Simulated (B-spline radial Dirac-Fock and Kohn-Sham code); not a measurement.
# Form factor and incoherent scattering function of Fr³³⁺

System: the Fr³³⁺ ion, configuration [Kr] 4d10 4f8.

Method: Dirac-Fock orbitals of the configuration average with a finite nucleus. Computed with a B-spline atomic structure program. f₀ is the Fourier transform of the spherical electron density, S the Waller-Hartree incoherent function, and s = sin θ/λ.

```
s (Å⁻¹)      f₀       S
      0  54.000   0.000
   0.05  53.920   0.058
    0.1  53.682   0.233
   0.15  53.288   0.519
    0.2  52.744   0.913
   0.25  52.057   1.407
    0.3  51.235   1.993
   0.35  50.289   2.660
    0.4  49.231   3.399
   0.45  48.073   4.197
    0.5  46.829   5.044
    0.6  44.138   6.842
    0.7  41.271   8.714
    0.8  38.336  10.594
    0.9  35.431  12.437
      1  32.636  14.213
    1.1  30.016  15.907
    1.2  27.613  17.516
    1.4  23.541  20.495
    1.6  20.439  23.201
    1.8  18.161  25.679
      2  16.491  27.948
    2.5  13.700  32.729
      3  11.518  36.330
    3.5   9.518  39.040
      4   7.844  41.158
      5   5.750  44.309
      6   4.767  46.544
```

f₀ starts at the number of electrons, 54, and has fallen to half at s ≈ 1.23 Å⁻¹. The sum of ⟨r²⟩ over the electrons is 4.337 bohr².
